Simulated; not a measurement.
The numbers below are computed, except where a source is named.
Excited configurations of Po LXXIX: one electron is placed in a higher orbital outside [He] 2s2 2p1. The ground configuration is [He] 2s2 2p2. Code: a radial shooting solver on a logarithmic mesh with Libxc functionals. Model: Dirac Kohn-Sham, PBE, spin-unpolarised, spherical densities, finite nucleus; open shells fill j = l - 1/2 first; Fermi nuclear charge, rms radius 5.5628 fm. Excitation = E - E(ground); binding = E(ion) - E, where the ion is the core of charge +79; n* = 79/sqrt(2 binding) in atomic units. These energies are relativistic, and a one-electron ion of charge +79 with no core already has n* below n in this formula (Dirac formula, point nucleus: 3s1/2 2.861, 4s1/2 3.850, 4p1/2 3.850, 5s1/2 4.843, 5p1/2 4.843, 6d3/2 5.936, 6f5/2 5.965, 7s1/2 6.835, 7f5/2 6.962). The quantum defect is therefore taken as that value minus n*, so that it holds no relativistic shift of the bare ion.

outer orbital  excitation (eV)  binding (eV)     n*  quantum defect  eigenvalue (eV)  <r> (bohr)
3s1/2                  14199.6       10762.3  2.809           0.052         -10689.1      0.1485
4s1/2                  19069.2        5892.7  3.796           0.054          -5856.9      0.2722
4p1/2                  19113.3        5848.6  3.810           0.039          -5811.1      0.2617
5s1/2                    21258        3703.7  4.788           0.055          -3682.5      0.4339
5p1/2                    21280        3681.6  4.803           0.040          -3659.9      0.4239
6d3/2                    22539        2423.0  5.920           0.016          -2408.3      0.6261
6f5/2                    22570        2391.8  5.958           0.007          -2376.5      0.5969
7s1/2                    23114        1848.2  6.778           0.057          -1838.3      0.8710
7f5/2                    23206        1756.3  6.953           0.009          -1745.8      0.8409

The Delta-SCF ionisation energy is 24962 eV (NIST Atomic Spectra Database: 24860 eV, theoretical). Self-interaction in the functional shifts the binding energies and quantum defects, so they are the method's values and not measured ones. Spin polarisation and multiplet splitting are left out, so open shells lie too high by an amount that depends on their filling.

Beside tabulated values, note that spin-unpolarised runs miss the spin-polarisation part of the exchange energy of open shells.

Time and hardware: 11 timed runs behind this took 0.02 to 0.03 s of wall time each (median 0.03 s), on one thread (processor not recorded).
